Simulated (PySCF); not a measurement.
These 5 structures share the formula C3H5BO2. Computed with PBE0-D3(BJ)/def2-SVP geometry optimisation, gas phase in PySCF. One conformer each; no zero-point energy, no entropy. No frequencies were run at this level. Point groups hold within 0.08 Å.

Question: Rank from lowest to highest electronic energy at this level (kJ/mol).
A. `[BH2-]1OC=CC=[O+]1`
B. `[CH:1]#[C:2][CH2:3][B:4]([OH:5])[OH:6]` with C2–C3–B4–O5 -5°, C3–B4–O5–H 1°, C3–B4–O6–H 179°
C. `[CH:1]#[C:2][B:3]([OH:4])[O:5][CH3:6]` with C2–B3–O4–H 180°, C2–B3–O5–C6 0°
D. `[OH:1][B:2]([OH:3])[CH:4]1[CH:5]=[CH:6]1` with H–O1–B2–O3 180°, O1–B2–O3–H 0°, O1–B2–C4–C5 -29°
E. `[CH3:1][C:2]#[C:3][B:4]([OH:5])[OH:6]` with C3–B4–O5–H 0°, C3–B4–O6–H 180°

Answer: E (0.0), B (34.2), C (82.7), D (108.3), A (115.8).

As drawn, the lowest has an O–H bond, which the highest lacks. Neighbours about 10 kJ/mol apart or less (OB(O)C1C=C1 and [BH2-]1OC=CC=[O+]1) can change places with a better method, another conformer or zero-point energy.

| SMILES | E (Eh) | E rel (kJ/mol) | dipole (D) | point group | A, B, C (MHz) |
| --- | --- | --- | --- | --- | --- |
| CC#CB(O)O | -292.14448 | 0.0 | 1.93 | near Cs | 9742, 1604, 1389 |
| C#CCB(O)O | -292.13146 | 34.2 | 0.64 | near Cs | 8593, 2210, 1779 |
| C#CB(O)OC | -292.11297 | 82.7 | 1.79 | – | 4366, 3237, 1881 |
| OB(O)C1C=C1 | -292.10325 | 108.3 | 1.85 | Cs | 7626, 2602, 2195 |
| [BH2-]1OC=CC=[O+]1 | -292.10037 | 115.8 | 4.51 | near C2v | 5563, 5332, 2788 |

How do the relative energies change in single points at PBE0/pcSseg-1 (no added dispersion term) on the same geometries?

| SMILES | PBE0-D3(BJ)/def2-SVP (kJ/mol) | PBE0/pcSseg-1 (kJ/mol) | shift |
| --- | --- | --- | --- |
| CC#CB(O)O | 0.0 | 0.0 | 0.0 |
| C#CCB(O)O | 34.2 | 34.2 | 0.0 |
| C#CB(O)OC | 82.7 | 80.9 | -1.8 |
| OB(O)C1C=C1 | 108.3 | 115.1 | +6.8 |
| [BH2-]1OC=CC=[O+]1 | 115.8 | 133.3 | +17.5 |

Each column counts from its own lowest isomer. The order is unchanged; the largest shift is 17.5 kJ/mol.

Wall times with 11 atoms in the input: PBE0/pcSseg-1 NMR shielding (4 runs), 8.9 to 9.8 s each; PBE0-D3(BJ)/def2-SVP geometry optimisation (5 runs), 15 to 39 s each. They ran on one thread (processor not recorded). Each time covers all that its run computed.
